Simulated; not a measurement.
The numbers below are computed, except where a source is named.
These are the eigenvalues of the occupied orbitals of an atom or ion with whole-number occupations (eV). Level of theory: scalar-relativistic Kohn-Sham, BLYP, spin-polarised, spherical densities, finite nucleus; Fermi nuclear charge, rms radius of each element as measured or else 0.836 A^(1/3) + 0.57 fm (a radial shooting solver on a logarithmic mesh with Libxc functionals).

1s up: -116097.2
1s down: -116096.9
2s up: -21846.67
2s down: -21846.55
2p up: -18193.38
2p down: -18193.23
3s up: -5641.541
3s down: -5641.398
3p up: -4626.689
3p down: -4626.537
3d up: -3742.589
3d down: -3742.444
4s up: -1560.841
4s down: -1560.614
4p up: -1228.912
4p down: -1228.670
4d up: -893.8197
4d down: -893.5538
4f up: -538.8251
4f down: -538.5514
5s up: -472.6633
5s down: -472.0997
5p up: -368.7249
5p down: -368.0856
5d up: -258.0013
5d down: -256.9882
6s up: -192.2765
6p up: -159.3752

Which element is it, and in what charge state? The configuration may be excited. Open shells, if any, are filled with parallel spins first.

Answer. Z = 92, uranium, charge +11: U11+ in [Xe] 4f14 5d10 6s1 6p2. The list shows which subshells hold electrons but not how many an open one holds; the 1s level, -4266.5 hartree, gives Z - s = 92.4 by -(Z - s)^2/2, which with screening and relativity narrows Z to a few neighbours, and the depths of the outer levels then fix element, charge and occupations together.

Timing: the calculation behind this needed 0.23 s of wall time on one thread (processor not recorded).
